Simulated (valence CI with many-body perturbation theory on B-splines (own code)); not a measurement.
# Ac24+: what the settings do

Calculated by configuration interaction combined with many-body perturbation theory (CI+MBPT): five valence electrons over a frozen Dirac-Fock core [Kr] 4d10 4f14, a basis of 6 s, 6 p, 5 d, 3 f, 1 g functions for each j, with the one-electron correlation potential Σ1 (screened to all orders), the two-electron term Σ2, the three-electron term Σ3, Breit, model QED; selected single and double excitations, second order for the rest, scaled by the run's own slope (own B-spline code, finite nucleus).

No measured levels were compared; by estimate levels hold to about 250 cm⁻¹ or 0.2 % of their energy and the worst to 1 %, as in measured heavy ions of charge 2 to 7; those with d or f electrons hold less well. The list stops below the first excitations out of the core.

The reference run has the lowest level (5s^2 5p1/2^2 5p3/2) J=3/2 and an ionisation energy of 682.786 eV. Its largest variational space holds 10000 state functions.

Levels are named by their leading jj configuration (3d3/2^4 stands for four electrons in 3d with j = 3/2), which in mixed levels can hold well under half, so a name can repeat and another be missing.

Changed runs:
A. Davidson tolerance 2e-05 → 0.0003
B. correlating orbitals by l 3 3 3 2 1 → 4 4 0 0 0
C. Breit term on → off
D. correlating orbitals by l 3 3 3 2 1 → 0 0 0 0 0 (bad on purpose)

Excitation energies of the reference run in cm⁻¹, and shifts in cm⁻¹:

```
                     Level  Reference  A       B       C       D
(5s^2 5p1/2 5p3/2^2) J=3/2     404665  0    -494   +4677    -559
(5s^2 5p1/2 5p3/2^2) J=5/2     429595  0     +62   +4735     +30
(5s^2 5p1/2 5p3/2^2) J=1/2     461178  0    +326   +4651    +389
(5s^2 5p1/2^2 5d3/2) J=3/2     757171  0    +573   +1371    +390
(5s^2 5p1/2^2 5d5/2) J=5/2     845405  0     +44   +2335    -181
      (5s^2 5p3/2^3) J=3/2     870831  0     -90   +9321     -78
(5s 5p1/2^2 5p3/2^2) J=5/2     907234  0    +411   +2013    +302
(5s 5p1/2^2 5p3/2^2) J=1/2     956695  0    +267   +1649    +281
(5s 5p1/2^2 5p3/2^2) J=3/2     964807  0    +281   +1795    +237
    Ionisation energy (eV)    682.786  0  -0.141  +0.510  -0.158
```

No effect on these energies: A.

Timing: 5 timed runs behind this took 65 to 91 s of wall time each (median 84 s), on one thread of Arm Neoverse V1. The hosts were shared with other jobs, which can slow a run.
